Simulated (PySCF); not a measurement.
HFGeS (SMILES [F][Ge][SH]), singlet, at a GFN2-xTB geometry; M062X/6-31G, TDA (PySCF).

Starting point, a job that works:

Here is a job for PySCF.
```python
from pyscf import gto, scf, dft, tdscf

mol = gto.Mole()
mol.atom = '''
    Ge    0.45397530   -0.05997686    0.50294425
    F     0.81670055    1.51766545   -0.30402619
    S    -1.27401714   -0.62291104   -0.82305909
    H    -1.49324048   -1.77315291   -0.18903476
'''
mol.basis = '6-31g'
mol.verbose = 4
mol.build()

mf = dft.RKS(mol)
mf.xc = 'm062x'
mf.kernel()
td = mf.TDA()
td.nstates = 5
td.kernel()
td.analyze()
```

It converges to -2575.22111 Eh.

Edit:
```diff
 td.nstates = 5
+td.analyze()
 td.kernel()
-td.analyze()
```

Problem. What does the program do after this edit?

Solution. td.analyze() was called ahead of td.kernel(). The run stops with an error: `TypeError: unsupported operand type(s) for *: 'NoneType' and 'float'`.

Edit:
```diff
 mf.kernel()
-td = mf.TDA()
+td = mf.TDDFT_TDA()
 td.nstates = 5
```

Problem. What happens when this is run?

Solution. The class name is misspelt. The run stops with an error: `AttributeError: 'RKS' object has no attribute 'TDDFT_TDA'`.

Edit:
```diff
 td = mf.TDA()
-td.nstates = 5
+td.nstate = 5
 td.kernel()
```

Problem. What happens when this is run?

Solution. td.nstate is no attribute, so the default of three states ran. The run ends without an error and gives excitation energies of 3.84, 5.02, 6.69 eV, where the correct input gives 3.84, 5.02, 6.69, 6.69, 6.96 eV.
